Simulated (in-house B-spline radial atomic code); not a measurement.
## Solving the quasi-particle equation for 5f up of Bk V (Bk4+)

Configuration [Rn] 5f7, highest spin, start PBE0, empty levels kept to 500 hartree. Computed with an all-electron radial atomic-structure program (B-spline basis): all electrons, scalar-relativistic (spin-free one-electron X2C), finite nucleus, each spin shell either full or empty, empty states to l = 9 with an (l + 1/2)⁻⁴ tail; G0W0 by contour deformation at full frequency.

Without the two-electron picture change, the correlation of inner shells comes somewhat too large for so heavy an element.

At the mean-field level ε = -51.65 eV the matrix elements are Σx = -52.591 eV, v_xc = -46.148 eV and Σc(ε) = 0.255 eV, and the slope of the correlation self-energy is dΣc/dω = -0.0601. The quasi-particle energy solves E = ε + Σx − v_xc + Σc(E).

(1) What does the linearised equation give?

(2) How does that compare with the full solution and with static screening?

Answers

(1) Z = 1/(1 − dΣc/dω) = 1/1.0601 = 0.9433. The first-order shift is Σx − v_xc + Σc(ε) = -52.591 − (-46.148) + (0.255) = -6.188 eV, so E ≈ ε + Z × shift = -51.65 + 0.9433 × (-6.188) = -57.487 eV.

(2) Solving the equation at full frequency dependence gives E = -57.463 eV, where Σc = 0.630 eV and the weight is 0.935; the linearised value is off by 24 meV. Leaving Z out would give -57.838 eV. Static COHSEX puts -3.609 eV in place of Σc and gives -61.702 eV, 4.24 eV deeper.

The calculation behind this took 5 s of wall time on one thread of Arm Neoverse V1. The host was shared with other jobs.
